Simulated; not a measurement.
Input:
A basis named .json is the Basis Set Exchange file of that set.

Input:
```yaml
crystal:
  periodic: [false, false, false]
  atoms:
    - {symbol: Mo, position_ang: [-0.00000000, -0.00000000, -0.66215905]}
    - {symbol: Cl, position_ang: [0.00000000, 0.00000000, 1.63592236]}
basis:
  gaussian:
    orbitals: def2-TZVPPD.json
    fitting: {mean_field: def2-universal-jkfit, correlation: def2-TZVPPD-RIFIT.json}
total_charge: -1
magnetization: {spin_polarized: true, initial_magnetization: 6}
correlation: {method: mp2, electrons: outside_noble_gas}
```

### Question
What final total energy does it print?

### Answer
-527.45308 Eh (RI-MP2/def2-TZVPPD). The basis has 107 functions.

This state (charge -1, septet) is run at the relaxed geometry of the species with charge 0 and multiplicity 6.
